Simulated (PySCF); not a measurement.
Compound: C6H6F5 (charge +1).
SMILES with atom numbers: `[CH3:1][CH+:2]/[CH:3]=[CH:4]\[C:5]([F:6])([F:7])[C:8]([F:9])([F:10])[F:11]` (hydrogens: H12, H13, H14 on C1; H15 on C2; H16 on C3; H17 on C4)

Method used: PBE0-D3(BJ)/def2-SVP geometry optimisation, gas phase (PySCF 2.14.0).

Q: What internal coordinates does the optimisation give?

A: 
```json
{"bond": "C1–C2", "length (Å)": "1.442"}
{"bond": "C2–C3", "length (Å)": "1.409"}
{"bond": "C3=C4", "length (Å)": "1.368"}
{"bond": "C4–C5", "length (Å)": "1.510"}
{"bond": "C5–F6", "length (Å)": "1.329"}
{"bond": "C5–F7", "length (Å)": "1.343"}
{"bond": "C5–C8", "length (Å)": "1.560"}
{"bond": "C8–F9", "length (Å)": "1.323"}
{"bond": "C8–F10", "length (Å)": "1.305"}
{"bond": "C8–F11", "length (Å)": "1.332"}
{"bond": "C1–H12", "length (Å)": "1.096"}
{"bond": "C1–H13, C1–H14", "length (Å)": "1.112"}
{"bond": "C2–H15", "length (Å)": "1.096"}
{"bond": "C3–H16", "length (Å)": "1.095"}
{"bond": "C4–H17", "length (Å)": "1.097"}
```

Bonds in one row agree within 0.01 Å and their mean is given. A selection of angles:
```json
{"angle": "C1–C2–C3", "degrees": "124.1"}
{"angle": "C2–C3–C4", "degrees": "123.4"}
{"angle": "C3–C4–C5", "degrees": "127.7"}
{"angle": "C4–C5–F6", "degrees": "108.7"}
{"angle": "C4–C5–F7", "degrees": "111.9"}
{"angle": "C4–C5–C8", "degrees": "110.3"}
{"angle": "F6–C5–F7", "degrees": "109.1"}
{"angle": "F6–C5–C8", "degrees": "108.9"}
{"angle": "F7–C5–C8", "degrees": "107.9"}
{"angle": "C5–C8–F9", "degrees": "109.0"}
{"angle": "C5–C8–F11", "degrees": "108.2"}
{"angle": "F9–C8–F10", "degrees": "110.5"}
{"angle": "F9–C8–F11", "degrees": "109.0"}
```

Dihedral angles: C1–C2–C3–C4 178° (antiperiplanar); C2–C3–C4–C5 1° (synperiplanar); C3–C4–C5–F6 153° (antiperiplanar); C4–C5–C8–F9 -50° (synclinal). The mirror-image conformer, all signs reversed, is as good.

The 5 C–F bonds span 1.305 Å (C8–F10, drawn single) to 1.343 Å (C5–F7, drawn single), a spread of 0.038 Å. The 5 C–C bonds span 1.368 Å (C3=C4, drawn double in one of several resonance forms) to 1.560 Å (C5–C8, drawn single), a spread of 0.192 Å. C4 (carbon bonded to 2 C and H) is planar (angles 127.7°, 118.9° and 113.4°, sum 360.0°, 0.01 Å off the plane of its three neighbours). C3 (carbon bonded to 2 C and H) is planar (angles 123.4°, 118.5° and 118.0°, sum 360.0°, 0.01 Å off the plane of its three neighbours). Of the pairs four or more bonds apart, F7···H15 is among the closest relative to their van der Waals radii: 2.15 Å, 81 % of the sum of Bondi's values. C2 (carbon bonded to 2 C and H) is planar (angles 124.1°, 118.4° and 117.4°, sum 360.0°, 0.01 Å off the plane of its three neighbours).

Point group: C1 (no symmetry element, even within 0.4 Å). No frequency check.

Run time: the PBE0-D3(BJ)/def2-SVP geometry optimisation behind this (17 atoms in its input) took 1.9 min of wall time on 2 threads of Intel Xeon Platinum 8488C, with a peak memory of 1 GiB. The host was shared, so the time is rough.
